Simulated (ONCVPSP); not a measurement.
## Varying the ONCV potential for protactinium (Pa)

Base potential:

ONCVPSP 4.0.1 input, shortened (lines: element, Z, core and valence counts, functional; n l f; lmax; l rc ep ncon nbas qcut; lloc lpopt rc5 dvloc0; l nproj debl; icmod fcfact rcfact), PBE, scalar-relativistic:

```
  Pa 91.00   13    6        4      upf
    1    0    2.00
    2    0    2.00
    2    1    6.00
    3    0    2.00
    3    1    6.00
    3    2   10.00
    4    0    2.00
    4    1    6.00
    4    2   10.00
    4    3   14.00
    5    0    2.00
    5    1    6.00
    5    2   10.00
    5    3    2.00
    6    0    2.00
    6    1    6.00
    6    2    1.00
    7    0    1.75
    7    1    0.25
    3
    0    2.85    0.00    4    8    5.00
    1    3.35    0.00    5    9    4.60
    2    4.00    0.00    3    7    3.50
    3    1.65    0.00    5   10    8.60
    4    3    1.15    6.00
    0    2    3.90
    1    2    3.20
    2    2    1.40
    3    1    3.30
    3    3.00    1.10
```

Cutoffs, loose and tight: the cutoffs (Ha) at which the residual kinetic energy of the hardest occupied pseudo-wave falls to 1 and 0.1 mHa per electron. They do not see the model core or the augmentation charge, which bear on the density cutoff. Test errors are all-electron minus pseudo excitation energies from the reference, over the configurations 5f2 6s2 6p6 6d1 7s2 7p0; 5f2 6s2 6p6 6d1 7s1 7p0; 5f2 6s2 6p6 6d1 7s0 7p0; 5f1 6s2 6p6 6d0 7s0 7p0. A dash means not determined; rows that change the core or the reference have their own tests. The largest error is taken over the tests solved by every variant that gives reliable tests at all: 5f2 6s2 6p6 6d1 7s0 7p0; 5f2 6s2 6p6 6d1 7s1 7p0; 5f2 6s2 6p6 6d1 7s2 7p0.

A true bound ghost makes a file unfit for plane-wave use even where its test errors are small: the radial tests pick states by their node count and pass the ghost by.

| change | outcome | cutoff, loose | cutoff, tight | bound ghosts | GHOST(+) flags above zero | largest test error (meV) |
| --- | --- | --- | --- | --- | --- | --- |
| base | generated | 35 Ha | 100 Ha | s, d | p | -13 |
| core correction Teter function, fcfact 3.3, rcfact 1.1 | generated | 35 Ha | 100 Ha | s, d | p | -13 |
| core correction Teter function, fcfact 3, rcfact 1.56 | generated | 35 Ha | 100 Ha | s, d | p | -21 |
| local potential polynomial inside 1.15 bohr (lpopt 3, dvloc0 8 Ha) | generated | 35 Ha | 100 Ha | d | s, p | -14 |

Time and hardware: 4 timed runs behind this took 8 to 8.5 s of wall time each, on one thread (processor not recorded).
